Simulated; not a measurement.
Q: All-electron atom: neutral moscovium in [Rn] 5f14 6d10 7s2 7p2.5 6f0.5 (fractional occupations, a model configuration). All-electron calculation, Dirac Kohn-Sham, LDA (Slater exchange, Perdew-Wang correlation), spin-unpolarised, spherical densities, finite nucleus; open shells fill j = l - 1/2 first; Fermi nuclear charge, rms radius 6.1 fm (estimated from 0.836 A^(1/3) + 0.57 fm). Program: a radial shooting solver on a logarithmic mesh with Libxc functionals. Some entries of the table are withheld. Estimate them.

| orbital | occ. | eigenvalue (hartree) | r(max) (bohr) |
|---|---|---|---|
| 1s1/2 | 2 | -7561.058 | 0.004897 |
| 2s1/2 | 2 | -1557.102 | 0.03285 |
| 2p1/2 | 2 | -1522.900 | 0.02089 |
| 2p3/2 | 4 | -1058.610 | 0.03350 |
| 3s1/2 | 2 | -419.9887 | 0.09511 |
| 3p1/2 | 2 | -402.0693 | 0.08601 |
| 3p3/2 | 4 | -289.2939 | 0.1103 |
| 3d3/2 | 4 | -259.9991 | 0.08314 |
| 3d5/2 | 6 | -241.4140 | 0.08899 |
| 4s1/2 | 2 | -121.7005 | 0.2109 |
| 4p1/2 | 2 | -112.6602 | 0.2047 |
| 4p3/2 | 4 | -80.23505 | 0.2490 |
| 4d3/2 | 4 | -65.90638 | 0.2349 |
| 4d5/2 | 6 | -60.83217 | 0.2461 |
| 4f5/2 | 6 | -42.05363 | 0.2001 |
| 4f7/2 | 8 | -40.54691 | 0.2048 |
| 5s1/2 | 2 | -32.58333 | 0.4186 |
| 5p1/2 | 2 | -28.43727 | 0.4207 |
| 5p3/2 | 4 | -18.92892 | 0.5031 |
| 5d3/2 | 4 | -12.82717 | 0.5175 |
| 5d5/2 | 6 | -11.50905 | 0.5401 |
| 6s1/2 | 2 | -6.45480 | 0.8203 |
| 6p1/2 | 2 | -4.89103 | 0.8548 |
| 5f5/2 | 6 | -4.24468 | 0.5729 |
| 5f7/2 | 8 | -3.95241 | 0.5849 |
| 6p3/2 | 4 | -2.77022 | 1.044 |
| 6d3/2 | 4 | -0.94020 | 1.218 |
| 6d5/2 | 6 | -0.75889 | 1.290 |
| 7s1/2 | 2 | (1) | 1.824 |
| 7p1/2 | 2 | (2) | 2.099 |
| 7p3/2 | 0.5 | (3) | 2.870 |
| 7d3/2 | 0 | -0.01847 | (4) |
| 7d5/2 | 0 | -0.01809 | (5) |
| 6f5/2 | 0.5 | -0.01054 | 25.87 |
| 6f7/2 | 0 | -0.01054 | 25.87 |
| 7f5/2 | 0 | -0.00107 | 41.69 |
| 7f7/2 | 0 | -0.00107 | 41.69 |

A: 
(1) 7s1/2 eigenvalue (hartree): -0.72380
(2) 7p1/2 eigenvalue (hartree): -0.37727
(3) 7p3/2 eigenvalue (hartree): -0.18475
(4) 7d3/2 r(max) (bohr): 18.52
(5) 7d5/2 r(max) (bohr): 19.44

Time and hardware: the calculation behind this needed 0.38 s on one thread of Arm Neoverse N1. The host was shared with other jobs, which can slow a run.
